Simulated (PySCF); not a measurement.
C3H9FSi, SMILES CC[Si@H](C)F.

Geometry optimised at PBE0-D3(BJ)/def2-SVP. The structure was generated by enumeration; whether it is a known compound was not checked. The values are those of a single conformer.

Two levels are set side by side: PBE/def2-TZVP (PySCF) and PBE0/def2-TZVP (PySCF). Same geometry, gas phase. Differences are taken from unrounded values.

| quantity | PBE0 |
|---|---|
| orbital gap (eV) | 9.11 |
| highest occupied level (eV) | -8.35 |
| lowest empty level (eV) | 0.76 |
| dipole moment (D) | 1.97 |
| mean polarisability (bohr³) | 61.0 |

**Question.** What does PBE give, and how far is it from PBE0? (An estimate is asked for; the answer gives what the named calculation found.)

**Answer.** 
```
quantity                       PBE  PBE minus PBE0
---------------------------  -----  --------------
orbital gap (eV)              6.91           -2.20
highest occupied level (eV)  -7.01            1.34
lowest empty level (eV)      -0.10           -0.86
dipole moment (D)             1.89           -0.08
mean polarisability (bohr³)   63.2             2.3
```

PBE's occupied levels lie high since its potential decays too fast outside the molecule; exact exchange lowers them and widens the gap. Loosely held outer electrons make PBE densities more polarisable. Differences between two approximate levels are no errors against the true value.

Rough cost on one machine, each run with all the roots and properties that it gave: PBE0 against PBE within a factor of 2.
